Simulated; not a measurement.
Sg, configuration [Rn] 5f14 6d(3/2: 4, 5/2: 1) 7s1 (not the ground configuration). All-electron calculation, Dirac Kohn-Sham, BLYP, spin-unpolarised, spherical densities, finite nucleus; Fermi nuclear charge, rms radius 5.97 fm (estimated from 0.836 A^(1/3) + 0.57 fm). Program: a radial shooting solver on a logarithmic mesh with Libxc functionals. Some entries of the table are withheld. Estimate them.

| orbital | occ. | eigenvalue (hartree) | <r> (bohr) | <r^2> (bohr^2) |
|---|---|---|---|---|
| 1s1/2 | 2 | -6068.269 | 0.01088 | 0.0001705 |
| 2s1/2 | 2 | -1200.676 | 0.04470 | 0.002446 |
| 2p1/2 | 2 | -1166.518 | 0.03522 | 0.001613 |
| 2p3/2 | 4 | -873.5366 | 0.04757 | 0.002763 |
| 3s1/2 | 2 | -316.2864 | 0.1176 | 0.01601 |
| 3p1/2 | 2 | -299.9313 | 0.1093 | 0.01410 |
| 3p3/2 | 4 | -229.9969 | 0.1313 | 0.02008 |
| 3d3/2 | 4 | -204.3367 | 0.1122 | 0.01479 |
| 3d5/2 | 6 | -191.5872 | 0.1184 | 0.01633 |
| 4s1/2 | 2 | -87.14515 | 0.2528 | 0.07238 |
| 4p1/2 | 2 | -79.31795 | 0.2488 | 0.07072 |
| 4p3/2 | 4 | -59.84586 | 0.2898 | 0.09545 |
| 4d3/2 | 4 | -47.58347 | 0.2820 | 0.09164 |
| 4d5/2 | 6 | -44.26470 | 0.2934 | 0.09890 |
| 4f5/2 | 6 | -28.11898 | 0.2738 | (1) |
| 4f7/2 | 8 | -27.16666 | 0.2791 | (2) |
| 5s1/2 | 2 | -21.04951 | 0.5066 | 0.2872 |
| 5p1/2 | 2 | -17.67643 | 0.5179 | 0.3016 |
| 5p3/2 | 4 | -12.36248 | 0.6017 | 0.4066 |
| 5d3/2 | 4 | -7.43871 | (3) | 0.4749 |
| 5d5/2 | 6 | -6.66662 | (4) | 0.5155 |
| 6s1/2 | 2 | -3.22389 | 1.086 | (5) |
| 6p1/2 | 2 | -2.13380 | 1.186 | 1.581 |
| 6p3/2 | 4 | -1.22160 | 1.456 | 2.390 |
| 5f5/2 | 6 | -1.06963 | 0.8548 | 0.8686 |
| 5f7/2 | 8 | -0.93388 | 0.8796 | 0.9224 |
| 7s1/2 | 1 | -0.22770 | 3.090 | 10.89 |
| 6d3/2 | 4 | -0.12638 | 2.352 | 6.750 |
| 6d5/2 | 1 | -0.08111 | 2.659 | 8.803 |

Answer. 
(1) 4f5/2 <r^2> (bohr^2): 0.08677
(2) 4f7/2 <r^2> (bohr^2): 0.09003
(3) 5d3/2 <r> (bohr): 0.6468
(4) 5d5/2 <r> (bohr): 0.6740
(5) 6s1/2 <r^2> (bohr^2): 1.316

Time and hardware: the calculation behind this took 0.3 s of wall time on one thread (processor not recorded).
